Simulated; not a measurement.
Reactions of `C[SiH2]CCF`.

Calculated with an electronic-structure code (gas phase, PBE0-D4/def2-TZVP geometries, no zero-point term in ΔE). CCSD(T)/CBS adds triple-zeta CCSD(T) − MP2 to the extrapolated MP2 energy (def2 sets, frozen cores). This one scheme is used for every species. Functionals use def2-TZVPP. Elements past krypton have def2 core potentials. For As, Sb outer-core shells are correlated without core-valence functions, which leaves a few kJ/mol of doubt a bond. Scalar relativity is left out up to krypton. One conformer a species, not always the lowest.

| reaction | CCSD(T)/CBS(def2) (eV) |
| --- | --- |
| `C[SiH2]CCF` + `[AsH3]` → `C[SiH2][AsH2]` + `CCF` | ? |
| `C[SiH2]CCF` + `CC(O)F` → `CC(F)OCCF` + `C[SiH3]` | ? |
| `C[SiH2]CCF` + H₂ → `C[SiH2]C` + `CF` | -0.55 |
| `C[SiH2]CCF` + `NC[CH2][SbH2]` → `N[SiH2]CCF` + `CC[CH2][SbH2]` | -0.82 |
| `C[SiH2]CCF` + `NBCl` → `C[SiH2]NBCl` + `CCF` | -0.59 |
| `C[SiH2]CCF` → `CCF` + `C[SiH]` | 2.35 |
| `C[SiH2]CCF` + HCl → `C[SiH2]CCCl` + H–F | -0.26 |
| `C[SiH2]CCF` + H₂ → `FCC[SiH3]` + CH₄ | -0.24 |
| `C[SiH2]CCF` + H–F → `C[SiH2]F` + `CCF` | -1.48 |
| `C[SiH2]CCF` → `CC([SiH3])CF` | ? |

(1) Fill in the missing values. (An estimate is asked.)

Largest T1 diagnostic: 0.012, for `C[SiH]`.

Results:

(1) Computed: `C[SiH2]CCF` + `[AsH3]` → `C[SiH2][AsH2]` + `CCF`: -0.41 eV; `C[SiH2]CCF` + `CC(O)F` → `CC(F)OCCF` + `C[SiH3]`: +0.77 eV; `C[SiH2]CCF` → `CC([SiH3])CF`: +0.48 eV.

Wall times of runs on species here (2 to 15 atoms): PBE0-D4/def2-TZVPP single point (23 runs), 0.05 to 10 s each on 2 to 4 threads, plus one NVIDIA H100 GPU for one of the runs; PBE0-D4/def2-TZVP vibrational analysis (19 runs), 0.15 s to 3.9 min each on 2 to 4 threads. They ran on various AMD EPYC, Arm Neoverse and Intel Xeon processors (where recorded). Some hosts and some GPUs were shared, and the program was a development build.
